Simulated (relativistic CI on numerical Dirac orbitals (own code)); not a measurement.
## One change at a time: Rn⁷⁸⁺

Base calculation: Dirac-Coulomb-Breit CI, KLI orbitals optimised for each configuration, model QED (radiative potential, 1s self-energy scaled to tabulated hydrogen-like ionisation energies), unscaled Slater integrals.

Configuration list (outside the closed core 1s2): 2s2.2p4, 2s.2p5, 2p6, 2s2.2p3.3s, 2p5.3s, 2s2.2p3.3p, 2p5.3p, 2s2.2p3.3d, 2p5.3d, 2s.2p4.3s, 2s.2p4.3p, 2s.2p4.3d, 2s2.2p3.4s, 2s2.2p3.4p, 2s2.2p3.4d, 2s2.2p3.4f, 2s2.2p2.3s2, 2s2.2p2.3s.3p, 2s2.2p3.5s, 2s2.2p2.3s.3d, 2s2.2p3.5p, 2s2.2p2.3p2, 2s.2p4.4s, 2s2.2p3.5d, 2s2.2p3.5f, 2s2.2p3.5g, 2s.2p4.4p, 2s2.2p2.3p.3d, 2s.2p4.4d, 2s.2p4.4f, 2s.2p3.3s2, 2s2.2p2.3d2, 2s.2p3.3s.3p, 2s.2p3.3s.3d, 2s.2p3.3p2, 2s.2p3.3p.3d. Levels of other configurations are missing.

Variants: (1) valence Slater integrals scaled by 0.9; (2) configuration mixing switched off. Shifts of the energy above 2s2.2p4 3P_2, in eV, for the lowest level and the first level of each name with at least 55 % of one term (blank where a level changes its place among those of its configuration and J or its character, or is not in the variant):

```
           Level     Base  Δ(1)  Δ(2)
    2s2.2p4 3P_2      0.0   0.0   0.0
    2s2.2p4 1S_0     77.0  -6.1  +1.8
    2s2.2p4 3P_1   2841.6  +1.6  -0.6
    2s2.2p4 1D_2   2859.9  -1.5  -0.6
    2s.2p5 3P°_2   3363.0  +3.0  -0.5
    2s.2p5 1P°_1   3468.9  -6.9   0.0
    2s2.2p4 3P_0   5741.4  -1.2  +4.4
    2s.2p5 3P°_0   6221.8  +3.2  -0.9
    2s.2p5 3P°_1   6264.0  -2.0  -0.6
        2p6 1S_0   6877.9  -1.9  -6.7
 2s2.2p3.3p 3P_0  12713.0  -6.7  +0.6
2s2.2p3.3d 3P°_0  12808.4  -1.3   0.0
2s2.2p3.3s 3S°_1  14510.4  +2.4  -0.1
2s2.2p3.3s 3D°_3  14519.2  -0.2  -0.1
2s2.2p3.3s 1D°_2  14530.8  -1.1  +0.2
2s2.2p3.3s 3P°_0  14590.1  -4.7  +2.3
2s2.2p3.3s 3P°_1  14593.6  -5.4  +1.7
 2s2.2p3.3p 3D_1  14738.8  -3.5  +1.4
  2s.2p4.3s 5P_3  14944.8  +6.9  -0.3
  2s.2p4.3s 3P_2  14983.6  +3.1  -1.4
  2s.2p4.3s 3S_1  15083.1  -5.0   0.0
  2s.2p4.3s 1S_0  15131.3  -9.8  -1.8
```

At this charge energies of transitions that change n are usually good to better than 1 %, and those within a shell (Δn = 0) to a few per cent.

Ionisation energy from the two ground configurations alone: base 22591 eV. The NIST ASD value (theoretical) is 22600 eV.

LS names give the leading component of a level, which can be under half, so a name can repeat, a term be missing and a line seem to break the LS rules.

Time and hardware: 3 timed runs behind this took 3.7 to 3.8 s of wall time each, on one thread (processor not recorded).
